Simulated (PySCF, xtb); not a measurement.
C₆H₆O, SMILES C#CC1=C(C)CO1.

GFN2-xTB in xtb at its own geometry gives an orbital gap of 3.62 eV and a dipole moment of 2.13 D.

Geometry: r2SCAN-D4/def2-SVP. This is a generated structure with no PubChem entry under its InChIKey; it may be hypothetical.

Q: What does PySCF with PBE/def2-TZVP give? (Estimate from the structure and the level; the computed values follow.)

A: gap 3.45 eV (levels -5.13 and -1.67 eV), dipole 1.89 D.
